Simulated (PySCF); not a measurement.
The PySCF input:
```python
from pyscf import gto, scf, dft

mol = gto.M(
    atom='''
Si   -0.554000   -0.010100   -0.006400
Si    1.558900    0.868100   -0.099500
H    -0.939700   -0.994000   -1.032000
H    -1.486100    1.113200   -0.207300
H    -0.989500   -0.627000    1.257500
H     2.410400   -0.350100    0.087700
''',
    basis='def2-tzvp',
    charge=2,
    spin=0,
    verbose=4,
)

mf = dft.RKS(mol)
mf.xc = 'b3lyp'
mf = mf.density_fit(auxbasis='def2-universal-jkfit')
mf.kernel()
```

Q: Predict the Mulliken (on the basis functions themselves) charges in atom order from DF-B3LYP/def2-TZVP run with PySCF.

A: Si1 0.21, Si2 1.00, H3 0.21, H4 0.14, H5 0.21, H6 0.23

Q: What is the computed total energy (DF-B3LYP/def2-TZVP)?

A: -580.4419 Eh

Q: Estimate the number of basis functions that DF-B3LYP/def2-TZVP returns for this input.

A: 98

Q: Give the HOMO-LUMO gap at the level DF-B3LYP/def2-TZVP.

A: 1.62 eV

Q: Predict the HOMO energy from DF-B3LYP/def2-TZVP.

A: -20.39 eV

Q: Give the nuclear repulsion energy at the level DF-B3LYP/def2-TZVP.

A: 75.8928 Eh
